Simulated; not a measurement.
Correlation energies from several functionals, in hartree. Species: Bh [Rn] 5f14 6d5 7s2; F5+ [He] 2s2; Cs4+ [Kr] 4d10 5s2 5p3; In3+ [Kr] 4d10. Calculated with a radial shooting solver on a logarithmic mesh with Libxc functionals: non-relativistic Kohn-Sham, exchange-only LDA, spin-polarised, spherical densities, point nucleus. Every spin shell is full or empty, so the densities are truly spherical. Functionals are evaluated on that one density, not self-consistently.

| functional | Bh | F5+ | Cs4+ | In3+ |
|---|---|---|---|---|
| PW92 | -11.537 | -0.32092 | -5.0559 | -4.5262 |
| VWN5 | -11.582 | -0.32243 | -5.0783 | -4.5463 |
| PBE | -6.9731 | -0.10223 | -2.8067 | -2.5180 |
| P86 | -7.8038 | -0.12783 | -3.1868 | -2.8457 |
| PW91 | -7.4544 | -0.11974 | -3.0403 | -2.7224 |
| TPSS | -6.9661 | -0.10418 | -2.8070 | -2.5197 |
| r2SCAN | -7.0504 | -0.10535 | -2.8242 | -2.5107 |
| Tao-Mo | -6.8486 | -0.080643 | -2.7158 | -2.4330 |

Time and hardware: 4 timed runs behind this took 0.06 to 0.3 s of wall time each, on one thread (processor not recorded).
